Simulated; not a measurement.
All-electron atom: Cm IV in [Hg] 5f7 6p5 7s1 (not the ground configuration).

Method: non-relativistic Kohn-Sham, AM05, spin-polarised, spherical densities, point nucleus; open shells are filled with parallel spins first (spin-orbit coupling, left out, can overturn this in heavy ions); relativity is left out, which matters for an element this heavy; computed with a radial shooting solver on a logarithmic mesh with Libxc functionals.

Energy parts (eV):
total: -772383.52
kinetic: 772192.11
electron-nucleus: -1829885.03
Hartree: 297708.49
exchange-correlation: -12399.09

Orbitals (lengths in bohr, moments of r in powers of bohr; r(90%) holds 90 % of the orbital's charge):
1s up: occ. 1; eigenvalue (eV) -109718.1; r(90%) 0.0280
1s down: occ. 1; eigenvalue (eV) -109718.1; r(90%) 0.0280
2s up: occ. 1; eigenvalue (eV) -19222.45; r(90%) 0.101
2s down: occ. 1; eigenvalue (eV) -19222.30; r(90%) 0.101
2p up: occ. 3; eigenvalue (eV) -18628.96; r(90%) 0.0894
2p down: occ. 3; eigenvalue (eV) -18628.84; r(90%) 0.0894
3s up: occ. 1; eigenvalue (eV) -4934.726; r(90%) 0.238
3s down: occ. 1; eigenvalue (eV) -4933.526; r(90%) 0.238
3p up: occ. 3; eigenvalue (eV) -4641.060; r(90%) 0.230
3p down: occ. 3; eigenvalue (eV) -4639.940; r(90%) 0.230
3d up: occ. 5; eigenvalue (eV) -4091.415; r(90%) 0.206
3d down: occ. 5; eigenvalue (eV) -4090.553; r(90%) 0.206
4s up: occ. 1; eigenvalue (eV) -1293.740; r(90%) 0.492
4s down: occ. 1; eigenvalue (eV) -1293.070; r(90%) 0.492
4p up: occ. 3; eigenvalue (eV) -1156.159; r(90%) 0.495
4p down: occ. 3; eigenvalue (eV) -1155.457; r(90%) 0.495
4d up: occ. 5; eigenvalue (eV) -898.8125; r(90%) 0.499
4d down: occ. 5; eigenvalue (eV) -898.0288; r(90%) 0.499
4f up: occ. 7; eigenvalue (eV) -540.3707; r(90%) 0.495
4f down: occ. 7; eigenvalue (eV) -539.3014; r(90%) 0.495
5s up: occ. 1; eigenvalue (eV) -307.9491; r(90%) 0.993
5s down: occ. 1; eigenvalue (eV) -303.8560; r(90%) 0.990
5p up: occ. 3; eigenvalue (eV) -253.1869; r(90%) 1.04
5p down: occ. 3; eigenvalue (eV) -248.9233; r(90%) 1.04
5d up: occ. 5; eigenvalue (eV) -156.5955; r(90%) 1.17
5d down: occ. 5; eigenvalue (eV) -151.9794; r(90%) 1.16
6s up: occ. 1; eigenvalue (eV) -68.2787; r(90%) 2.17
6s down: occ. 1; eigenvalue (eV) -64.4117; r(90%) 2.21
6p up: occ. 3; eigenvalue (eV) -52.1494; r(90%) 2.42
6p down: occ. 2; eigenvalue (eV) -48.8233; r(90%) 2.47
5f up: occ. 7; eigenvalue (eV) -44.7416; r(90%) 1.69
5f down: occ. 0; eigenvalue (eV) -39.9097; r(90%) 1.73
7s up: occ. 1; eigenvalue (eV) -22.6540; r(90%) 4.69
7s down: occ. 0; eigenvalue (eV) -21.0738; r(90%) 4.87

The highest occupied level is 7s up at -22.654 eV. The configuration is held as typed, so some empty levels lie below it. Virial ratio -V/T = 2.00025. The spin density at the nucleus is 20.61 e/bohr^3 (1s -0.07, 2s -0.54, 3s -0.90, 4s -0.38, 5s -4.08, 6s 5.53, 7s 21.05). Summed over all electrons, <r^2> = 60.62 bohr^2, which gives a Langevin (diamagnetic) susceptibility term of -48 x 10^-6 cm^3/mol. The electron density at the nucleus is 6.389e+05 e/bohr^3. Spin moment in Bohr magnetons: 9.

Cost: the calculation behind this took 0.36 s (wall time) on one thread (processor not recorded).
